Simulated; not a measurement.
Input (PBE/def2-TZVP):

Input:
```yaml
crystal:
  periodic: [false, false, false]
  atoms:
    - {symbol: Ba, position_ang: [-0.00000000, -0.00000000, -0.62886067]}
    - {symbol: Cl, position_ang: [0.00000000, 0.00000000, 2.07154102]}
basis:
  gaussian:
    orbitals: def2-TZVP
hamiltonian:
  xc: {name: PBE}
magnetization: {spin_polarized: true, initial_magnetization: 1}
relax: {f_tol: 0.003, max_steps: 100}
```

End of the output:

```
integrals: 0.02 GiB planned
543 factors; their error is unknown
mean field: 0.20 GiB planned
mean field evaluation 1: about -13212.0881 eV, gradient 1.7e1 eV
mean field evaluation 2: about -13200.2965 eV, gradient 4.8e1 eV
mean field evaluation 4: about -13213.8069 eV, gradient 3.1e0 eV
mean field evaluation 8: about -13213.8631 eV, gradient 4.1e-2 eV
mean field evaluation 16: about -13213.8592 eV, gradient 2.2e-5 eV
mean field evaluation 32: about -13213.8592 eV, gradient 1.2e-5 eV
mean field -13213.85916520 eV, -485.6003676456 hartree, gradient 2.1e-5 eV, S^2 0.750241; 7 other end points of the search recorded, 0 dependent functions left out
the calculation of the forces begins
reference -13213.85921941 eV, -485.6003696379 hartree; 14, 13 occupied and 63, 64 virtual orbitals, 543 factors
relax step   1: F+E_penalty+E_count = -13213.85916520 eV  Δ(F+E_penalty+E_count) = +0.000e0 eV  max|allowed force component| = 1.974e-1 eV/Å  Δτ_max = 0.0000 Å  (134 SCF iters, accepted)
these checks for a lower state are left out or cut short: starts, cluster_reference, orbital_swaps, neighbouring_geometries, increment
integrals: 0.02 GiB planned
543 factors; their error is unknown
mean field: 0.20 GiB planned
mean field -13213.86173121 eV, -485.6004619450 hartree, gradient 8.4e-6 eV, S^2 0.750240; 0 other end points of the search recorded, 0 dependent functions left out
the calculation of the forces begins
reference -13213.86178517 eV, -485.6004639279 hartree; 14, 13 occupied and 63, 64 virtual orbitals, 543 factors
relax step   2: F+E_penalty+E_count = -13213.86173121 eV  Δ(F+E_penalty+E_count) = -2.566e-3 eV  max|allowed force component| = 2.356e-2 eV/Å  Δτ_max = 0.0144 Å  (32 SCF iters, accepted)
these checks for a lower state are left out or cut short: starts, cluster_reference, orbital_swaps, neighbouring_geometries, increment
integrals: 0.02 GiB planned
543 factors; their error is unknown
mean field: 0.20 GiB planned
mean field evaluation 64: about -13213.8655 eV, gradient 2.5e-4 eV
mean field -13213.86176567 eV, -485.6004632111 hartree, gradient 1.6e-5 eV, S^2 0.750240; 0 other end points of the search recorded, 0 dependent functions left out
the calculation of the forces begins
reference -13213.86181965 eV, -485.6004651950 hartree; 14, 13 occupied and 63, 64 virtual orbitals, 543 factors
relax step   3: F+E_penalty+E_count = -13213.86176567 eV  Δ(F+E_penalty+E_count) = -3.445e-5 eV  max|allowed force component| = 1.139e-3 eV/Å  Δτ_max = 0.0015 Å  (33 SCF iters, accepted)
integrals: 0.02 GiB planned
543 factors; their error is unknown
mean field: 0.20 GiB planned
mean field evaluation 96: about -13213.0499 eV, gradient 1.3e0 eV
mean field -13213.86176567 eV, -485.6004632111 hartree, gradient 1.7e-5 eV, S^2 0.750240; 8 other end points of the search recorded, 0 dependent functions left out
the calculation of the forces begins
reference -13213.86181965 eV, -485.6004651950 hartree; 14, 13 occupied and 63, 64 virtual orbitals, 543 factors
Total energy: -13213.86181965 eV, -485.6004651950 hartree
Atom 0 at    -0.000000    -0.000000    -0.615964 Å, force    -0.000000     0.000000     0.001139 eV/Å
Atom 1 at     0.000000     0.000000     2.058644 Å, force     0.000000    -0.000000    -0.001139 eV/Å
Dipole moment:     0.000000     0.000000    -0.989652 e Å
```
